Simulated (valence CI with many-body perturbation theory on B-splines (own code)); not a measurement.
**E1 line list for Rg CVII**

Calculated by relativistic CI+MBPT: three valence electrons over a frozen Dirac-Fock core [He], radial functions for each j: 11 s, 11 p, 9 d, 7 f, 5 g, 2 h, 1 i, with the one-electron correlation potential Σ1, the two-electron term Σ2, the three-electron term Σ3, Breit, model QED; selected CI, second order for the rest (own B-spline code, finite nucleus).

The last digits are not significant, and no measured levels were compared; by estimate large intervals hold to a few tenths of a per cent, small ones and those within an open d or f shell to about a per cent. The start configuration was taken from a lighter ion of the sequence.

Lines 1 to 50 of 289 in falling wavelength, among levels below 43371 eV, chosen from the strongest by gf and those to the six lowest levels. Wavelengths and rates use the calculated energies. Electric multipoles are in the length gauge, E1 and E2 with the static RPA response of the core. Weak lines are less certain than strong ones. Lines between different terms over intervals too small for the method are left out, as are lines whose strength nearly cancels. The highest levels of a list are the least certain.

Levels are named by their leading jj configuration (3d3/2^4 stands for four electrons in 3d with j = 3/2), which in mixed levels can hold well under half, so a name can repeat and another be missing. Letters in brackets count levels of one name in rising energy.

```csv
λ vac (Å),Upper,Lower,A (s⁻¹),S (a.u.) with core polarisation,S without
90.21,(2p1/2^2 4f7/2) J=7/2,(2p1/2^2 4d5/2) J=5/2,2.53e+10,7.34e-02,7.34e-02
90.10,(2s 2p1/2 4f7/2) J=5/2,(2s 2p1/2 4d5/2) J=3/2,2.25e+10,4.87e-02,4.87e-02
89.14,(2s 2p1/2 4f7/2) J=7/2 [b],(2s 2p1/2 4d5/2) J=5/2 [b],2.39e+10,6.68e-02,6.68e-02
87.76,(2s 2p1/2 4f7/2) J=7/2 [a],(2s 2p1/2 4d5/2) J=5/2 [a],2.72e+10,7.27e-02,7.27e-02
86.54,(2s 2p1/2 4f7/2) J=9/2,(2s 2p1/2 4d5/2) J=7/2,2.87e+10,9.17e-02,9.17e-02
84.62,(2s^2 4f7/2) J=7/2,(2s^2 4d5/2) J=5/2,2.64e+10,6.31e-02,6.31e-02
42.43,(2s 2p1/2 4f5/2) J=3/2,(2s 2p1/2 4d3/2) J=1/2,1.64e+11,2.48e-02,2.48e-02
42.06,(2s 2p1/2 4f5/2) J=5/2 [b],(2s 2p1/2 4d3/2) J=3/2 [b],1.86e+11,4.09e-02,4.09e-02
42.03,(2p1/2^2 4f5/2) J=5/2,(2p1/2^2 4d3/2) J=3/2,2.32e+11,5.10e-02,5.10e-02
41.98,(2s 2p1/2 4f5/2) J=7/2,(2s 2p1/2 4d3/2) J=5/2,1.79e+11,5.22e-02,5.22e-02
41.39,(2s 2p1/2 4f5/2) J=5/2 [a],(2s 2p1/2 4d3/2) J=3/2 [a],2.25e+11,4.73e-02,4.73e-02
41.17,(2s^2 4f5/2) J=5/2,(2s^2 4d3/2) J=3/2,2.30e+11,4.75e-02,4.75e-02
40.22,(2s 2p1/2 4d5/2) J=5/2 [b],(2s 2p1/2 4p3/2) J=3/2 [b],3.18e+11,6.12e-02,6.12e-02
40.13,(2s 2p1/2 4d5/2) J=3/2,(2s 2p1/2 4p3/2) J=1/2,2.84e+11,3.63e-02,3.63e-02
40.07,(2s 2p1/2 4d5/2) J=5/2 [a],(2s 2p1/2 4p3/2) J=3/2 [a],3.51e+11,6.68e-02,6.68e-02
39.89,(2s 2p1/2 4d5/2) J=7/2,(2s 2p1/2 4p3/2) J=5/2,4.21e+11,1.05e-01,1.06e-01
39.76,(2p1/2^2 4d5/2) J=5/2,(2p1/2^2 4p3/2) J=3/2,4.60e+11,8.56e-02,8.56e-02
39.32,(2s^2 4d5/2) J=5/2,(2s^2 4p3/2) J=3/2,3.60e+11,6.49e-02,6.49e-02
37.41,(2s 2p1/2 4p3/2) J=5/2,(2s^2 4p3/2) J=3/2,1.28e+11,1.99e-02,1.99e-02
34.54,(2s 2p1/2 2p3/2) J=5/2,(2s^2 2p3/2) J=3/2,8.98e+09,1.10e-03,1.10e-03
24.33,(2s 2p1/2 2p3/2) J=3/2 [b],(2s^2 2p3/2) J=3/2,1.80e+10,5.12e-04,5.13e-04
24.32,(2s 2p1/2^2) J=1/2,(2s^2 2p1/2) J=1/2,4.94e+10,7.01e-04,7.02e-04
24.22,(2p1/2^2 2p3/2) J=3/2,(2s 2p1/2 2p3/2) J=3/2 [b],2.94e+10,8.24e-04,8.25e-04
24.03,(2s 2p1/2 2p3/2) J=1/2,(2s^2 2p3/2) J=3/2,2.63e+10,3.61e-04,3.62e-04
18.71,(2p1/2^2 2p3/2) J=3/2,(2s 2p1/2 2p3/2) J=5/2,1.36e+11,1.76e-03,1.76e-03
17.78,(2p1/2^2 2p3/2) J=3/2,(2s 2p1/2 2p3/2) J=3/2 [a],3.11e+10,3.45e-04,3.45e-04
16.70,(2p1/2^2 3d5/2) J=5/2,(2p1/2^2 3p3/2) J=3/2,1.38e+12,1.90e-02,1.90e-02
16.61,(2s 2p1/2 3d5/2) J=5/2 [a],(2s 2p1/2 3p3/2) J=3/2 [a],1.42e+12,1.93e-02,1.93e-02
16.60,(2s 2p1/2 3d5/2) J=7/2,(2s 2p1/2 3p3/2) J=5/2,1.42e+12,2.57e-02,2.57e-02
16.52,(2s 2p1/2 3d5/2) J=5/2 [b],(2s 2p1/2 3p3/2) J=3/2 [b],1.23e+12,1.65e-02,1.65e-02
16.47,(2s 2p1/2 3d5/2) J=3/2,(2s 2p1/2 3p3/2) J=1/2,1.18e+12,1.04e-02,1.04e-02
16.37,(2s^2 3d5/2) J=5/2,(2s^2 3p3/2) J=3/2,1.53e+12,1.98e-02,1.98e-02
9.232,(2s 2p1/2 4d3/2) J=3/2 [b],(2s 2p1/2 4p1/2) J=1/2 [b],1.50e+13,2.33e-02,2.33e-02
9.203,(2s 2p1/2 4d3/2) J=1/2,(2s 2p1/2 4p1/2) J=1/2 [b],2.24e+13,1.73e-02,1.73e-02
9.171,(2p1/2 2p3/2 3p1/2) J=5/2,(2s 2p1/2 4p1/2) J=3/2,6.69e+12,1.53e-02,1.53e-02
9.149,(2p1/2 2p3/2 3s) J=3/2 [b],(2s 2p1/2 4s) J=1/2 [a],5.54e+12,8.38e-03,8.38e-03
9.120,(2s^2 4d3/2) J=3/2,(2s^2 4p1/2) J=1/2,2.72e+13,4.07e-02,4.07e-02
9.104,(2p1/2^2 4d3/2) J=3/2,(2p1/2^2 4p1/2) J=1/2,2.82e+13,4.20e-02,4.20e-02
9.093,(2s 2p1/2 4d3/2) J=3/2 [a],(2s 2p1/2 4p1/2) J=1/2 [a],2.60e+13,3.86e-02,3.86e-02
9.051,(2s 2p1/2 4d3/2) J=5/2,(2s 2p1/2 4p1/2) J=3/2,2.14e+13,4.69e-02,4.69e-02
9.044,(2s^2 4d5/2) J=5/2,(2s 2p1/2 4s) J=3/2,4.78e+12,1.05e-02,1.05e-02
9.032,(2s 2p1/2 4d3/2) J=3/2 [b],(2s 2p1/2 4p1/2) J=3/2,1.26e+13,1.83e-02,1.83e-02
9.005,(2s 2p1/2 4p3/2) J=3/2 [b],(2s 2p1/2 4s) J=1/2 [b],1.61e+13,2.32e-02,2.32e-02
8.994,(2p1/2^2 4p3/2) J=3/2,(2p1/2^2 4s) J=1/2,3.24e+13,4.65e-02,4.65e-02
8.992,(2s 2p1/2 4p3/2) J=1/2,(2s 2p1/2 4s) J=1/2 [b],2.41e+13,1.73e-02,1.73e-02
8.950,(2s^2 4p3/2) J=3/2,(2s^2 4s) J=1/2,3.27e+13,4.63e-02,4.63e-02
8.939,(2s 2p1/2 4p3/2) J=5/2,(2s 2p1/2 4s) J=3/2,2.81e+13,5.95e-02,5.95e-02
8.930,(2s 2p1/2 4p3/2) J=3/2 [a],(2s 2p1/2 4s) J=1/2 [a],2.65e+13,3.73e-02,3.73e-02
8.884,(2s 2p1/2 4p3/2) J=3/2 [b],(2s 2p1/2 4s) J=3/2,1.23e+13,1.70e-02,1.70e-02
3.846,(2s 2p1/2 3d3/2) J=3/2 [b],(2s 2p1/2 3p1/2) J=1/2 [b],5.00e+13,5.61e-03,5.61e-03
```

The calculation behind this took 1.9 min on one thread of Arm Neoverse V1. The host was shared with other jobs, which can slow a run.
